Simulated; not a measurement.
Results of a calculation; reference values are marked as such.
The americium ion Am13+, 82 electrons, occupied as [Hg] 6p2. Code: a radial shooting solver on a logarithmic mesh with Libxc functionals. Model: scalar-relativistic Kohn-Sham, BLYP, spin-polarised, spherical densities, finite nucleus; open shells are filled with parallel spins first (spin-orbit coupling, left out, can overturn this in heavy ions); Fermi nuclear charge, rms radius 5.9048 fm.

Radial electron density D(r) = 4 pi r^2 rho(r):

r (bohr),D(r) (e/bohr),spin D(r)
0.0009349,24.00,-0.0000897
0.001247,34.31,-0.000106
0.00165,47.58,-0.0000943
0.0022,64.81,0.00000503
0.002935,85.14,0.000338
0.003883,106.1,0.00120
0.005179,125.3,0.00334
0.006853,136.8,0.00796
0.00914,137.6,0.0177
0.01209,128.9,0.0350
0.01613,121.3,0.0625
0.02151,131.6,0.0937
0.02846,161.9,0.106
0.03796,187.7,0.0718
0.05023,176.9,0.00747
0.067,150.8,0.0183
0.08936,164.4,0.155
0.1182,181.6,0.163
0.1577,138.2,-0.00264
0.2086,113.9,0.204
0.2783,133.2,0.322
0.3712,94.78,-0.00694
0.4911,50.35,0.610
0.655,40.55,0.477
0.8667,25.25,0.0811
1.156,10.84,1.95
1.529,3.953,1.94
2.04,0.6343,0.443
2.721,0.02631,0.0217
3.6,0.0002066,0.000189

D(r) has 4 maxima, at r = 0.00804, 0.0405, 0.114, 0.278 bohr, and minima at 0.0164, 0.0714, 0.199 bohr, inside which lie 1.83, 10.82, 30.12 electrons.

The run behind this took 0.4 s (wall time) on one thread (processor not recorded).
